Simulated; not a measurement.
Reactions of AlGeH5, SMILES `[AlH2][GeH3]`.

Isolated molecules relaxed with PBE0-D4/def2-TZVP; ΔE leaves out vibrations. CBS: MP2 limit from def2 TZ/QZ plus the TZ coupled-cluster correction, frozen cores. This one scheme is used for every species. Double bonds are as drawn, so ΔE can hold a change between cis and trans. DFT in def2-TZVPP. Elements past krypton have def2 core potentials. For Ge, I, Se outer-core shells are correlated without core-valence functions, which leaves a few kJ/mol of doubt a bond. Scalar relativity is left out up to krypton. One conformer a species, not always the lowest.

```csv
reaction,PBE0-D4 (kJ/mol),MP2/CBS(def2) (kJ/mol),CCSD(T)/CBS(def2) (kJ/mol)
`[AlH2][GeH3]` + HI → `[GeH3][I]` + `[AlH3]`,-48,-64,-52
`[AlH2][GeH3]` + `[SiH3][SiH2]S` → `[SiH3][SiH2][S][GeH3]` + `[AlH3]`,-18,-32,-22
`[AlH2][GeH3]` + `OC(F)(F)F` → `FC(F)(F)[O][GeH3]` + `[AlH3]`,10,-7,-2
`[AlH2][GeH3]` + `N[Si]1(Cl)CO1` → `[AlH2][NH][Si]1(Cl)CO1` + GeH₄,-71,-88,-81
`[AlH2][GeH3]` + `N=C[SeH]` → `[AlH2]/[N]=C\[SeH]` + GeH₄,-67,-81,-72
`[AlH2][GeH3]` + `BO` → `B[O][GeH3]` + `[AlH3]`,21,4,9
`[AlH2][GeH3]` → `[AlH3]` + `[GeH2]`,213,211,200
`[AlH2][GeH3]` + `O[Si](F)(Cl)Cl` → `F[Si](Cl)(Cl)[O][GeH3]` + `[AlH3]`,-2,-20,-15
`[AlH2][GeH3]` + `C/N=C/[SeH]` → `C/N=C\[Se][AlH2]` + GeH₄,-92,-108,-99
`[AlH2][GeH3]` + `C[SiH2]N` → `C[SiH2][NH][GeH3]` + `[AlH3]`,31,14,20
```

Largest T1 diagnostic: 0.014, for `BO`.

Wall times of runs on species here (2 to 13 atoms): PBE0-D4/def2-TZVPP single point (22 runs), 0.35 to 5.5 s each on 2 to 4 threads, plus one NVIDIA H100 GPU for one of the runs; CCSD(T)/def2-TZVPP single point (22 runs), 0.8 s to 6.7 min each on 2 to 4 threads, plus one NVIDIA H100 GPU for one of the runs. They ran on various Arm Neoverse and Intel Xeon processors (where recorded). Some hosts and some GPUs were shared with other jobs. The program was a development build.
